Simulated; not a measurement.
The numbers below are computed, except where a source is named.
Numerical settings for the protactinium ion Pa+, [Rn] 5f2 7s2. Code: a radial shooting solver on a logarithmic mesh with Libxc functionals. Model: Dirac Kohn-Sham, PBE, spin-unpolarised, spherical densities, finite nucleus; open shells fill j = l - 1/2 first; Fermi nuclear charge, rms radius 5.6995 fm. The defaults (mesh step 0.008 in ln r, mesh end at 40 bohr or more with all orbitals vanishing there, Anderson mixing 0.5 over 9 steps, residual threshold near 1e-9 with the energy settled to 1e-9 hartree or 1e-11 of itself, here a cap of 83 iterations) give E = -27286.224 hartree and 5f5/2 at -9.673 eV in 15 iterations. Run on one thread of a shared host, so times are rough (Arm Neoverse N1): 0.27 s of CPU time, 0.27 s wall, 15 iterations on 2398 mesh points. Changes against that run (0 stands for a change within the tolerance of the run):

setting                     iterations  converged  E (mhartree)  e(5f5/2) (meV)  CPU (s)
mesh step in ln r 0.05              15        yes        +0.485         -0.0595     0.07
mesh step in ln r 0.005             15        yes             0               0     0.41
mesh step in ln r 0.012             15        yes             0               0     0.19
mesh end (bohr) 8                   15        yes         +6.81            +232     0.25
mesh end (bohr) 20                  15        yes             0               0     0.25
residual threshold 1e-13            24        yes             0               0     0.34
residual threshold 1e-05            10        yes             0          +0.366     0.22
mixing 2.5                          18        yes             0               0     0.31
linear mixing, mixing 0.05          83         no        +0.104           -32.1      1.1
linear mixing, mixing 1             83         no     +4.23e+05       -1.16e+06      3.9
mixing history 2                    20        yes             0               0     0.31
iteration cap 2                      2         no     +2.04e+03       -7.64e+03     0.06

Settings that end as converged yet miss the energy by more than 1 mhartree: mesh end (bohr) 8 (+0.00681 hartree). A mesh that ends early acts as a hard wall.
